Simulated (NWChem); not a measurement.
CH5AlCl2O; SMILES of its parts O.[CH3][Al]([Cl])[Cl]

```xyz
10

Al    -0.3609    -0.1213     0.0000
Cl     0.7904    -0.3413     1.7999
Cl     0.7904    -0.3413    -1.7999
C     -2.2314    -0.6228     0.0000
H     -2.7561    -0.2447     0.8921
H     -2.7561    -0.2447    -0.8921
H     -2.3370    -1.7201     0.0000
O     -0.2003     1.8655     0.0000
H      0.3298     2.1007    -0.7798
H      0.3298     2.1007     0.7798
```
Atoms are numbered in this order, from 1.

Coordinates come from a PBE0/def2-SVP optimisation.

Symmetry labels are those of Cs in the frame above (b1 and b2, or b-type labels, depend on it).

Question: List the 4 lowest vertical singlet excitations from BHandHLYP/6-31+G* (spherical d), full TDDFT (NWChem).

Answer: 
```
state  energy (eV)  oscillator strength  symmetry  leading excitation (squared amplitude)
-----  -----------  -------------------  --------  --------------------------------------
S1            7.09                0.131        a'                      HOMO → LUMO (0.95)
S2            7.29                0.020        a"                    HOMO−1 → LUMO (0.94)
S3            7.59                0.000        a"                    HOMO−2 → LUMO (0.92)
S4            7.82                0.131        a'                    HOMO−3 → LUMO (0.62)
```
